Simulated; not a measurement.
The numbers below are computed, except where a source is named.
Trend from K2+ to Fr2+: ionisation energy by Delta-SCF between NIST ground configurations, and size. Code: a radial shooting solver on a logarithmic mesh with Libxc functionals. Model: scalar-relativistic Kohn-Sham, BLYP, spin-polarised, spherical densities, finite nucleus; open shells are filled with parallel spins first (spin-orbit coupling, left out, can overturn this in heavy ions); Fermi nuclear charge, rms radius of each element as measured or else 0.836 A^(1/3) + 0.57 fm.

species      configuration  configuration of the ion  IE (eV)  NIST (eV)       kind  -e(HOMO) (eV)  r at 0.001 e/bohr^3 (bohr)
K2+           [Ne] 3s2 3p5              [Ne] 3s2 3p4   45.662     45.803  semi-emp.    38.414 (3p)                        3.10
Rb2+     [Ar] 3d10 4s2 4p5         [Ar] 3d10 4s2 4p4   39.175     39.247  semi-emp.    33.069 (4p)                        3.42
Cs2+     [Kr] 4d10 5s2 5p5         [Kr] 4d10 5s2 5p4   33.283     33.195  semi-emp.    28.192 (5p)                        3.82
Fr2+              [Hg] 6p5                  [Hg] 6p4   31.031         34  semi-emp.    26.293 (6p)                        3.99

Reference values: NIST Atomic Spectra Database (exp. = measured, semi-emp. = semi-empirical, theory = theoretical value adopted there). Open shells are spherical and high-spin; term and fine-structure splittings are not resolved. Spin-orbit splitting is averaged out at the scalar-relativistic level.

Run times: 8 timed runs behind this needed 0.18 to 0.39 s of wall time each (median 0.27 s), on one thread (processor not recorded).
